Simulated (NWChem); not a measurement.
Molecule: GaPH₆O₂; SMILES of its parts P.[OH][GaH][OH]

```xyz
10

Ga    -0.0905    -0.6893     0.3726
H     -0.0155    -0.8235     1.9266
O      1.1158    -1.3986    -0.7640
H      1.8695    -1.8101    -0.3314
O     -1.6776    -0.4118    -0.4477
H     -1.6661    -0.7375    -1.3541
P      0.2226     1.9152    -0.0726
H     -0.8983     2.6635     0.3677
H      0.0887     2.1638    -1.4619
H      1.2254     2.8880     0.2011
```
Atoms are numbered in this order, from 1.

All runs use the structure optimised with PBE0/def2-SVP.

Q: Give the principal values of the shielding tensors (ppm) of Ga1, O3, O5, P7 from BHandHLYP/pcSseg-1, GIAO (NWChem), with their diamagnetic and paramagnetic parts as GIAO splits them.

A: 
```tsv
atom	σ11	σ22	σ33	isotropic	diamagnetic	paramagnetic
Ga1	1347.9	1603.6	1688.4	1546.6	2639.8	-1093.2
O3	281.9	319.3	322.1	307.8	393.6	-85.8
O5	273.2	308.7	330.3	304.1	392.6	-88.6
P7	517.9	532.9	542.3	531.0	966.6	-435.6
```
